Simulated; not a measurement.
Results at the PBE0-D4/def2-TZVP geometry: size of the dipole moment (PBE/def2-TZVPP) 1.31 D; LUMO energy (B3LYP/def2-TZVPP) -2.26 eV; HOMO–LUMO gap (ωB97M-V/def2-TZVPP) 9.12 eV.

Each molecule was computed in one conformer, which needn't be the lowest.

(1) Which molecule gave them?
A. `N[Si](O)(O)[TeH]`
B. `[OH][AlH][CH2]S`
C. `C[O][AlH][BH]S`
D. `C#COC=N`

Results:

(1) C. The others give `[OH][AlH][CH2]S`: 1.68, -0.90, 10.04; `C#COC=N`: 0.87, -0.68, 11.90; `N[Si](O)(O)[TeH]`: 1.64, -0.43, 10.08.

B3LYP here is the variant with VWN-RPA as its local correlation; programs differ in this.

Wall times of runs on species here: PBE0-D4/def2-TZVP vibrational analysis (3 runs), 1.8 to 3.4 min each. They ran on 2 to 4 threads of Arm Neoverse V1 (where recorded). Some shared hosts; development build.
